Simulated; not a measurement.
Values are calculated unless marked as measured or tabulated.
All-electron atom: Th51+ in [Kr] 4d3. Level of theory: Dirac Kohn-Sham, PBEsol, spin-unpolarised, spherical densities, finite nucleus; open shells are shared between the two j in proportion to 2j + 1; Fermi nuclear charge, rms radius 5.7848 fm (a radial shooting solver on a logarithmic mesh with Libxc functionals).

Normalised radial functions P(r) = r R(r) (large component), r in bohr:

```
   r/bohr * 3d3/2, o 3d5/2, + 4p1/2 (the largest magnitude, 2.77, reaches the edge; | marks zero, & curves that meet)
 0.001142                             &+
 0.001277                             &+
  0.00144                             &+
 0.001624                             &+
 0.001831                             &+
 0.002064                             &+
 0.002327                             &+
 0.002624                             &+
 0.002958                             &+
 0.003336                             & +
 0.003761                             & +
  0.00424                             & +
 0.004781                             & +
 0.005348                             &  +
 0.006029                             &  +
 0.006798                             &   +
 0.007665                             &   +
 0.008642                             &    +
 0.009744                             &    +
  0.01099                             o*    +
  0.01239                             |&    +
  0.01397                             |&     +
  0.01575                             |&      +
  0.01775                             |o*     +
  0.02002                             | &      +
  0.02257                             |  &     +
  0.02525                             |  o*    +
  0.02846                             |   o*   +
  0.03209                             |     &  +
  0.03618                             |      o&
   0.0408                             |     +  o*
    0.046                             |   +      o*
  0.05186                             |+           o*
  0.05848                           + |               o*
  0.06593                        +    |                 o *
  0.07434                     +       |                    o*
  0.08382                  +          |                      o*
   0.0945                +            |                        o*
   0.1066                +            |                         o*
   0.1192                 +           |                          &
   0.1344                    +        |                         &
   0.1515                        +    |                       &
   0.1708                             |+                   *o
   0.1926                             |       +         *o
   0.2172                             |             &o
   0.2448                             |         *o      +
   0.2761                             |      *o            +
   0.3113                             |   *o               +
   0.3509                             |  &               +
   0.3957                             |*o            +
   0.4461                             |&         +
    0.499                             &      +
   0.5626                             &   +
   0.6344                             & +
   0.7153                             &+
   0.8064                             &
   0.9093                             &
    1.025                             &
```

3d3/2: eigenvalue -6007.7 eV, 0 radial nodes, <r> = 0.137 bohr, 90 % of the charge inside 0.211 bohr. 3d5/2: eigenvalue -5840.1 eV, 0 radial nodes, <r> = 0.142 bohr, 90 % of the charge inside 0.218 bohr. 4p1/2: eigenvalue -3391.4 eV, 2 radial nodes at r = 0.0550, 0.167 bohr, <r> = 0.299 bohr, 90 % of the charge inside 0.429 bohr.

Timing: the calculation behind this needed 0.1 s (wall time) on one thread (processor not recorded).
